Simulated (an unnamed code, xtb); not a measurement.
One start relaxed at several levels (xtb for GFN2-xTB, else the unnamed code in def2-TZVP; correlated levels with the program's default frozen cores; the unnamed code runs restricted): AsH3, start shape: T-shaped.

```xyz
4

As     0.0205    -0.2860     0.2625
H      0.5010     0.7325     1.3344
H     -0.4599    -1.3044    -0.8095
H     -0.0615     0.8578    -0.7874
```
Charge 0, spin multiplicity 1.

Saddle points are followed down their imaginary modes. Bonds are judged by distance (1.2 times the sum of covalent radii, 1.32 for bridging hydrogen, 1.5 where pieces are held stiffly; atoms across a flat four-ring of two O, N, S or halogen bridges, and doubly bridged s-block atoms, are not joined).

| level | first stationary point | lowering from it (kcal/mol) | final structure | point group | As–H bonds (Å) | lowest mode (cm⁻¹) | rough cost (core-s, shared machine) |
|---|---|---|---|---|---|---|---|
| GFN2-xTB | minimum | 0.0 | same bonds, pyramidal, angles summing to 268° | C3v | 1.496 | 1002 | - |
| HF | first-order saddle, 1215i cm⁻¹ | 41.2 | same bonds, pyramidal, angles summing to 283° | C3v | 1.511 | 1006 | 10 |
| MP2 | first-order saddle, 1094i cm⁻¹ | 38.3 | same bonds, pyramidal, angles summing to 278° | C3v | 1.509 | 946 | 30 |
| CCSD(T) | first-order saddle, 1124i cm⁻¹ | 39.7 | same bonds, pyramidal, angles summing to 277° | C3v | 1.519 | 941 | 100 |

HF, MP2, CCSD(T): The T shape did not survive. The runs stayed flat and opened to trigonal planar (D3h), 35 kcal/mol below the start at CCSD(T). This is the saddle in the table, and the lowering from it is the barrier to umbrella inversion.

GFN2-xTB: The run left the plane of its flat start without a push: numerical noise or an electronic solution of lower symmetry broke it.
